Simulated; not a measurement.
Gas-phase electronic energies from the program, PBE0-D4/def2-TZVP geometries. CCSD(T)/CBS is the MP2 limit (def2-TZVPP, def2-QZVPP) plus CCSD(T) − MP2 in def2-TZVPP, frozen cores. DFT in def2-TZVPP. B3LYP here is the variant with VWN-RPA as its local correlation; programs differ in this. For Ge, Se outer-core shells are correlated without core-valence functions, which leaves a few kJ/mol of doubt a bond. Scalar relativity is left out up to krypton. One conformer a species, not always the lowest.

Reaction (cleavage of the B–Ge bond): `C[BH][GeH2][Cl]` + `OC=[Se]` → `CBOC=[Se]` + `[Cl][GeH3]`

`C[BH][GeH2][Cl]`:

Z-matrix (Å, degrees):
```
C
B 1 1.541
H 1 1.106 2 102.7
H 1 1.092 2 114.8 3 114.0
H 1 1.091 2 115.6 3 -114.6
Ge 2 2.065 1 122.2 3 91.5
H 2 1.199 1 121.1 3 -84.7
Cl 6 2.177 2 109.3 1 3.7
H 6 1.540 2 114.0 1 121.2
H 6 1.540 2 114.3 1 -113.8
```

`OC=[Se]`:

Z-matrix (Å, degrees):
```
C
O 1 1.326
Se 1 1.753 2 123.9
H 1 1.092 2 114.6 3 180.0
H 2 0.965 1 110.3 3 -180.0
```

`CBOC=[Se]`:

```xyz
10

C    -0.553   -0.047    1.248
B    -0.185   -0.969    0.057
O     0.159   -0.518   -1.205
C     0.634    0.651   -1.601
Se    1.815    1.656   -0.774
H     0.256   -0.105    1.988
H    -0.691    1.005    1.000
H    -1.445   -0.431    1.752
H    -0.237   -2.162    0.120
H     0.247    0.920   -2.583
```

`[Cl][GeH3]`:

Cartesian coordinates in Å:
```
Cl 1.524 0.987 0.825
Ge -0.123 -0.080 -0.066
H 0.358 -1.510 -0.332
H -0.481 0.649 -1.366
H -1.278 -0.047 0.939
```

CCSD(T)/CBS gives -29.8 kcal/mol.

Problem. Another level gave -29.9 kcal/mol. Which?
A. MP2/def2-TZVPP
B. B3LYP/def2-TZVPP
C. HF/def2-TZVPP
D. PBE/def2-TZVPP

Solution. B. B3LYP -29.9, MP2/def2-TZVPP -30.9, HF/def2-TZVPP -33.0, PBE -26.8 kcal/mol.

Largest T1 diagnostic among the species: 0.017.

From PBE to PBE0 (25 % exact exchange), in def2-TZVPP and without D4, ΔE moves by −1.0 kcal/mol. In def2-TZVPP, CCSD(T) changes the Hartree–Fock value by +2.6 kcal/mol (the triples alone add −0.1 kcal/mol) and MP2 changes it by +2.1 kcal/mol.

CCSD(T)/CBS has its own doubt, a few kJ/mol and more with outer-core shells, so smaller differences from it don't rank the levels.

Wall-clock times of runs on species here (5 to 10 atoms): PBE0-D4/def2-TZVPP single point (4 runs), 1.1 to 3.2 s each on 2 to 4 threads; MP2/def2-QZVPP single point (4 runs), 6 to 29 s each on 2 to 4 threads; PBE0-D4/def2-TZVP relaxation (4 runs), 4.6 to 34 s each on 2 to 4 threads; PBE0-D4/def2-TZVP vibrational analysis (2 runs), 14 to 39 s each on 2 threads; CCSD(T)/def2-TZVPP single point (4 runs), 4.3 s to 2.2 min each on 2 to 4 threads. They ran on Arm Neoverse V2 or Intel Xeon Platinum 8175M (where recorded). Some hosts were shared, so the times are rough. The program was a development build.
